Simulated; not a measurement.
Starting geometry of a relaxation: [disilazane]+ (intended: bonds 1 H–N, 6 H–Si, 2 N–Si), flat 2D drawing taken as the geometry.

```xyz
10

Si     1.5001     0.1268     0.0000
N      0.0010    -0.7387     0.0000
Si    -1.4981     0.1268     0.0000
H      2.7673     0.8584     0.0000
H      2.2303    -1.1379     0.0000
H      0.7658     1.3986     0.0000
H      0.0010    -1.7460     0.0000
H     -2.7698     0.8610     0.0000
H     -2.2297    -1.1404     0.0000
H     -0.7679     1.3915     0.0000
```
Charge +1, spin multiplicity 2.

Calculation: PBE0/def2-TZVP, unrestricted.

After 39 energy evaluations the energy has fallen by 3.55 eV and it ends as a complex of H5NSi2 + H2 (closest contact H4···H6 2.7 Å, total charge +1). Against the intended bonding: No longer counted as bonds: Si1–H6 (1.47 → 4.15 Å), Si3–H10 (1.46 → 5.46 Å). Newly counted as bonds: H6–H10 (1.53 → 0.75 Å). The end point (Cs): saddle of order 3, 472i, 338i, 61i cm⁻¹. The lowest imaginary mode moves mainly H9, H5, H8, H4.
Followed downhill from there, the structure relaxes by a further 0.182 eV and now the bonds are those of the previous point (now against before: N–Si 1.65/1.79 against 1.70 Å; sorted bond angles differing by up to 11°; H–Si–N–Si torsions 6/13/138/171° against 0/180°, perhaps another electronic state). The end point (C1): very flat minimum (lowest mode 18 cm⁻¹; its symmetry is not resolved).

Final geometry:
```xyz
10

Si     1.2440    -0.4798    -0.0391
N     -0.0814    -1.4613    -0.1066
Si    -1.8147    -1.0681    -0.3041
H      1.0095     0.9694    -0.0171
H      2.5780    -1.0949    -0.0734
H      0.8629     3.5971    -0.2701
H      0.1124    -2.4612    -0.0970
H     -1.9054     0.3945    -0.0902
H     -2.5684    -1.9334     0.6296
H      0.5632     3.5378     0.4118
```

Another start of this set ends 0.88 eV lower at this level (the intended structure, bonds 1 H–N, 6 H–Si, 2 N–Si; C2). At the end point <S²> = 0.76. Which piece holds the charge and spin is not read from the run. At the end point: Distances between the pieces and their soft modes are only loosely converged. Bonds are judged by distance (1.2 times the sum of covalent radii, 1.32 for bridging hydrogen, 1.5 where pieces are held stiffly; atoms across a flat four-ring of two O, N, S or halogen bridges, and doubly bridged s-block atoms, are not joined).
